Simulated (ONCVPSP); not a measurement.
## carbon (C): ONCV pseudisation with PBE, scalar-relativistic reference atom.

carbon, optimised norm-conserving Vanderbilt (ONCV), made with ONCVPSP 4.0.1 (PBE, scalar-relativistic). Core [He], reference 2s1.5 2p2.5. Waves: 2s: rc 1.05 bohr, ncon 4, nbas 7, qcut 6.8 1/bohr, 2 projectors, debl 3.3 Ha; 2p: rc 2.50 bohr, ncon 4, nbas 7, qcut 5.1 1/bohr, 2 projectors, debl 0.3 Ha; d scattering state at 0.09 Ha: rc 2.05 bohr, ncon 4, nbas 9, qcut 5.3 1/bohr, 2 projectors, debl 0.9 Ha. Local part: polynomial inside 0.90 bohr (lpopt 5, dvloc0 0 Ha). Core correction: Teter function, fcfact 5.75, rcfact 1.65.

All-electron outer shells of the reference configuration (PBE, scalar-relativistic, ld1.x):

```tsv
shell	level (eV)	outermost node (bohr)	outermost maximum (bohr)
1s	-273.88	–	0.17
2s	-13.98	0.38	1.22
2p	-5.51	–	1.20
```

(1) Estimate the cutoffs (Ha) at which the residual kinetic energy of the hardest occupied pseudo-wave falls to 1 and 0.1 mHa per electron.

(2) Does the potential have ghost states?

(3) Which valence shell sets the plane-wave cutoff?

(4) Tests: 2s2 2p2; 2s2 2p1; 2s2 2p0; 2s1 2p0. Which has the largest error in its energy relative to the reference configuration, and how large is it?

Results:

(1) 20 Ha and 39 Ha.

(2) No bound ghost flagged; no localised positive-energy state flagged.

(3) 2s: 20 Ha for 1 mHa per electron, against 9 Ha for 2p.

(4) 2s1 2p0, with +1728 meV (all-electron minus pseudo) on +78.98 eV.

Timing: the ONCVPSP run behind this needed 3.3 s of wall time on one thread (processor not recorded).
